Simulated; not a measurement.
Reactions of AlF$_{3}$H$_{2}$Si, SMILES `F[Si](F)(F)[AlH2]`.

Gas-phase electronic energies from the program, PBE0-D4/def2-TZVP geometries. CCSD(T)/CBS adds triple-zeta CCSD(T) − MP2 to the extrapolated MP2 energy (def2 sets, frozen cores). This one scheme is used for every species. Functionals use def2-TZVPP. B3LYP here is the variant with VWN-RPA as its local correlation; programs differ in this. One conformer a species, not always the lowest.

```tsv
reaction	r2SCAN-D4 (kcal/mol)	ωB97M-V (kcal/mol)	B3LYP-D4 (kcal/mol)
`F[Si](F)(F)[AlH2]` + `N=CS` → `[AlH2]/[N]=C\S` + `F[SiH](F)F`	-25.8	-24.8	-25.2
`F[Si](F)(F)[AlH2]` + NH₃ → `N[Si](F)(F)F` + `[AlH3]`	-19.0	-20.2	-18.0
`F[Si](F)(F)[AlH2]` + H₂ → `[AlH3]` + `F[SiH](F)F`	-5.2	-7.2	-5.5
`F[Si](F)(F)[AlH2]` + H₂O → `O[Si](F)(F)F` + `[AlH3]`	-29.0	-29.5	-27.4
`F[Si](F)(F)[AlH2]` + `C[SiH](N)Cl` → `C[SiH](Cl)[NH][AlH2]` + `F[SiH](F)F`	-27.7	-28.3	-26.9
```

(1) Give the CCSD(T)/CBS values in the same order. (Best estimate.)

Largest T1 diagnostic: 0.015, for `[AlH2]/[N]=C\S`.

Results:

(1) The calculation gave: -24.6, -18.8, -6.4, -28.0, -28.5 kcal/mol.

Wall times of runs on species here: PBE0-D4/def2-TZVP vibrational analysis (10 runs), 0.15 s to 2.8 min each. They ran on 2 threads of AMD EPYC 7R13 or Arm Neoverse V1 (where recorded), plus one NVIDIA H100 GPU for one of the runs. Some shared hosts and GPUs; development build.
